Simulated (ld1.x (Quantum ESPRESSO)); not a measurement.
**iron (Fe): excitation energies, all-electron against ultrasoft**

| Item | Value |
| --- | --- |
| Element | iron |
| Generator | ld1.x (Quantum ESPRESSO) 7.5 |
| Type | ultrasoft |
| Functional | PBEsol |
| Relativity | scalar-relativistic |
| Frozen core | [Ne] |
| Valence charge | 16 |
| Reference configuration | 3s2 3p6 3d6 4s0 4p0 (charge +2) |
| Partial waves | 3s (bound): rcut 1.20, rcutus 1.25 bohr; 4s (bound, empty): rcut 1.20, rcutus 1.25 bohr; 3p (bound): rcut 1.25, rcutus 1.50 bohr; 4p (bound, empty): rcut 1.25, rcutus 1.50 bohr; 3d (bound): rcut 0.60, rcutus 0.85 bohr; 3d channel at 1.8 Ry: rcut 0.60, rcutus 0.85 bohr; 4f channel at 0.15 Ry: rcut 0.95, rcutus 1.25 bohr |
| Local potential | all-electron potential smoothed inside 1.00 bohr (lloc = -1) |
| Core correction | Bessel-smoothed model core, default radius (core density twice the valence density) |
| Augmentation charge | PSQ, radius 0.60 bohr |

Energies are relative to the spin-unpolarised reference configuration 3s2 3p6 3d6 4s0 4p0; without spin polarisation the order of configurations can differ from experiment. Not all tests gave a result: test run stopped at test 6 of 7 (negative rho), 1 before it not solved. Left out of the table: 3s2 3p6 3d7 4s0 4p0 (solver errors, printed error -3319 eV).

Its overlap operator is not positive definite in a basis up to 400 Ry (lowest eigenvalue p -1.04), so the file is unfit for use: the generalised eigenproblem breaks down once the basis is large enough, and its test numbers describe a broken file.

```tsv
valence configuration	charge	ΔE all-electron (eV)	error AE − PS (meV)
3s2 3p6 3d6 4s2 4p0	0	-24.861	+15
3s2 3p6 3d6 4s1 4p0	+1	-16.116	+5.0
3s2 3p6 3d5 4s0 4p0	+3	34.187	+229
3s2 3p6 3d6 4s0 4p1	+1	-11.039	+3.2
```

The ghost test of this file was not conclusive.

Cost: the run behind this took 1.9 s (wall time) on one thread (processor not recorded).
